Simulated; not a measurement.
A search over several starts for the lowest SCF solution of the cluster B2C3 at the given spin, in a small basis.

```yaml
crystal:
  periodic: [false, false, false]
  atoms:
    - {symbol: B, position_ang: [0.250085, -1.146106, -0.039326]}
    - {symbol: B, position_ang: [1.129858, 0.309580, -0.072818]}
    - {symbol: C, position_ang: [0.275851, 1.430878, 0.009623]}
    - {symbol: C, position_ang: [-1.138016, -0.908235, 0.060446]}
    - {symbol: C, position_ang: [-0.517777, 0.313882, 0.042075]}
basis:
  gaussian: {orbitals: def2-SVP}
magnetization: {spin_polarized: true, initial_magnetization: 0}
hamiltonian: {xc: pbe0, dispersion: d4}
output: {orbitals: {seedname: orbitals}}
```

```sh
$ dft run in.yaml --threads 2 --pin off --events-out ev --progress --plain --max-ram 4352MiB
```

Output, abridged:

```
Functional definition: PBE0
782 factors; their error is unknown
mean field evaluation 1: about -4439.1367 eV, gradient 3.2e1 eV
mean field evaluation 2: about -4423.6733 eV, gradient 6.1e1 eV
mean field evaluation 4: about -4445.0109 eV, gradient 2.2e0 eV
mean field evaluation 8: about -4445.0429 eV, gradient 9.8e-2 eV
mean field evaluation 16: about -4445.0429 eV, gradient 3.0e-5 eV
mean field evaluation 32: about -4444.5253 eV, gradient 3.2e0 eV
mean field -4445.08155807 eV, -163.3537342745 hartree, gradient 1.9e-5 eV, S^2 0.325784; 5 other end points of the search recorded, 0 dependent functions left out
reference -4445.08157832 eV, -163.3537350188 hartree; 14, 14 occupied and 56, 56 virtual orbitals, 782 factors
Total energy: -4445.17534117 eV, -163.3571807398 hartree
```

Hardware: 2 threads of Arm Neoverse V1 on a shared host. Wall time 4.3 s.

Other converged states that the search met: 0.04 eV higher (⟨S²⟩ = 0.00).

The unrestricted singlet has broken spin symmetry (⟨S²⟩ up to 0.33). The structure comes from a short search, and lower isomers may exist.
